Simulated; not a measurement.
A made-up structure of C3H5B, closed shell:

B1  (-1.654, -0.579, 0.687)
C2  (-0.881, 0.389, 0.075)
C3  (0.491, 0.551, -0.363)
C4  (1.474, -0.345, -0.253)
H5  (-2.400, -1.327, 1.200)
H6  (-1.545, 1.248, -0.103)
H7  (1.780, 0.602, 0.114)
H8  (2.470, -0.123, -0.615)
H9  (1.319, -1.319, 0.199)
(Å)

It is relaxed with PBE-D4/def2-SVP and then PBE0-D4/def2-TZVP. Atoms count as bonded within 1.22 times the sum of their covalent radii (H–H: 0.88 Å). The end point is not checked to be a true minimum.

(1) Does its bonding change? (Judge from chemistry; the calculation decides.)

Results:

(1) The calculation gives: Yes. Formed: B1–C3; broken: none.

Where it ends: The first stage lowers the energy by 5.50 eV in 22 steps. It ends as C₃H₅B ([CH3][C]1[BH][CH]1):
```tsv
atom	x (Å)	y (Å)	z (Å)
B1	-1.3922	-0.7048	0.2725
C2	-1.0591	0.7077	0.0869
C3	-0.0308	-0.1645	0.1218
C4	1.4400	-0.2045	0.0315
H5	-2.1654	-1.5876	0.4247
H6	-1.2206	1.7719	-0.0275
H7	1.8845	0.7831	-0.1093
H8	1.7429	-0.8508	-0.7966
H9	1.8552	-0.6543	0.9373
```

Labels in which every atom is bracketed show which atoms are joined, not bond orders.

For scale, one of the runs: PBE0-D4/def2-TZVP relaxation, 154 basis functions, launched by `dft run in.yaml --threads 2 --pin off --events-out ev --progress --plain --max-ram 4352MiB`. Hardware: 2 CPU threads of an Intel Xeon Platinum 8259CL, shared host. Wall time about 28 s.
